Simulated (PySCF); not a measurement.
Cl4Nb (SMILES [Cl][Nb+]([Cl])([Cl])[Cl]), charge +1, singlet, geometry from GFN2-xTB (such geometries of metal compounds can be far from the true shape) (the multiplicity is a formal guess) (core potentials on Nb).

Input for PySCF:
```python
from pyscf import gto, scf, dft

mol = gto.Mole()
mol.atom = '''
    Nb    0.000000   -0.000000   -0.000000
    Cl    1.750040   -0.572487   -1.127667
    Cl    0.574379    0.481872    2.024821
    Cl   -0.915220    1.726374   -0.918705
    Cl   -1.409198   -1.635760    0.021551
'''
mol.basis = 'def2-svpd'
mol.ecp = {'Nb': 'def2-svpd'}
mol.charge = 1
mol.spin = 0
mol.verbose = 4
mol.build()

mf = dft.RKS(mol)
mf.xc = 'camb3lyp'
mf = mf.density_fit(auxbasis='def2-universal-jkfit')
mf.kernel()
```

### Question
What does this run give for the number of basis functions, Mulliken (on the basis functions themselves) charges in atom order, HOMO energy, total energy, HOMO-LUMO gap, nuclear repulsion energy?

### Answer

| Property | Result |
|---|---|
| number of basis functions | 142 |
| Mulliken (on the basis functions themselves) charges in atom order | Nb1 2.27, Cl2 -0.32, Cl3 -0.32, Cl4 -0.32, Cl5 -0.32 |
| HOMO energy | -16.50 eV |
| total energy | -1897.1582 Eh |
| HOMO-LUMO gap | 8.46 eV |
| nuclear repulsion energy | 476.8970 Eh |
